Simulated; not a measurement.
`S/C=[N]/[GeH2][Cl]` + `OC(F)(F)F` → `FC(F)(F)[O][GeH2][Cl]` + `N=CS`  (ligand exchange at a Ge–N bond)

Gas-phase electronic energies from the program, PBE0-D4/def2-TZVP geometries. CCSD(T)/CBS adds triple-zeta CCSD(T) − MP2 to the extrapolated MP2 energy (def2 sets, frozen cores). This one scheme is used for every species. Functionals use def2-TZVPP. B3LYP here is the variant with VWN-RPA as its local correlation; programs differ in this. For Ge outer-core shells are correlated without core-valence functions, which leaves a few kJ/mol of doubt a bond. Scalar relativity is left out up to krypton. Each species was taken in one conformer, which may not be the lowest.

| level | ΔE (kcal/mol) |
| --- | --- |
| B3LYP-D4 | -5.6 |
| r2SCAN | -5.4 |
| B3LYP | -5.5 |
| CCSD(T)/def2-TZVPP | -5.2 |

Question: What does CCSD(T)/CBS give? (An estimate is asked.)

Answer: Computed: -5.0 kcal/mol. The listed levels differ from it by -0.6, -0.4, -0.5, -0.2 kcal/mol.

Largest T1 diagnostic among the species: 0.014.

In def2-TZVPP, CCSD(T) changes the Hartree–Fock value by +1.5 kcal/mol (the triples alone add +0.4 kcal/mol) and MP2 changes it by +2.8 kcal/mol.

CCSD(T)/CBS has its own doubt, a few kJ/mol and more with outer-core shells, so smaller differences from it don't rank the levels.

Wall-clock times of runs on species here (6 to 9 atoms): PBE0-D4/def2-TZVPP single point (4 runs), 1.2 to 2.1 s each on 2 to 4 threads, plus one NVIDIA H100 GPU for one of the runs; PBE0-D4/def2-TZVP vibrational analysis (2 runs), 60 to 92 s each on 2 to 4 threads. The processor was AMD EPYC 7R13 (where recorded). Some hosts and some GPUs were shared, and the program was a development build.
